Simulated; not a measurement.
Shift of the 1s eigenvalue on ionisation to the NIST ground configuration of the next ion, ion minus parent (eV) across the periodic table, neutral atoms in their NIST ground configurations, period by period with the f blocks last; some elements are not shown. Calculated with a radial shooting solver on a logarithmic mesh with Libxc functionals: scalar-relativistic Kohn-Sham, r2SCAN, spin-unpolarised, spherical densities, finite nucleus; meta-GGA in the generalised Kohn-Sham scheme; Fermi nuclear charge, rms radius of each element as measured or else 0.836 A^(1/3) + 0.57 fm.

He -23.01
Li -8.35  Be -11.59  B -12.89  C -14.97  N -17.01  O -19.01  F -20.98  Ne -22.91
Mg -9.22  Al -8.46  Si -9.67  P -10.87  S -12.04  Cl -13.19  Ar -14.31
K -5.93  Ca -7.01  Sc -7.07  Ti -7.35  V -2.90  Cr -6.90  Mn -8.28  Fe -8.58  Co -2.99  Ni -3.02  Cu -8.51  Zn -9.72  Ga -8.37  Ge -9.16  As -9.95  Se -10.71  Br -11.46  Kr -12.19
Rb -5.55  Sr -6.38  Zr -6.70  Nb -6.29  Mo -6.64  Tc -7.56  Ru -7.26  Rh -7.54  Pd -11.50  Ag -8.07  Cd -8.81  In -7.51  Sn -8.08  Sb -8.65  Te -9.21  I -9.75  Xe -10.27
Cs -5.01  Ba -5.69  Lu -8.85  Hf -9.34  Ta -7.23  W -7.51  Re -7.78  Os -8.05  Ir -8.32  Pt -8.16  Au -8.43  Hg -9.07  Tl -7.29  Pb -7.76  Bi -8.23  Po -8.69  At -9.14  Rn -9.57
Fr -5.09  Ra -5.68  Lr -5.39  Rf -8.44  Db -8.88  Sg -9.30  Bh -9.71  Hs -10.11
La -3.58  Ce -3.69  Pr -5.75  Nd -5.87  Pm -5.97  Sm -6.07  Eu -6.16  Gd -6.34  Tb -6.33  Dy -6.41  Ho -6.49  Er -6.57  Tm -6.64  Yb -6.72
Ac -7.15  Th -7.56  Pa -7.26  U -7.39  Np -6.16  Pu -6.12  Am -6.24  Cm -7.79  Bk -6.47  Cf -6.58  Es -6.68  Fm -6.78  Md -6.88  No -6.98

Run times: 210 timed runs behind this took 0.04 to 6 s of wall time each (median 0.17 s), on one thread (processor not recorded).
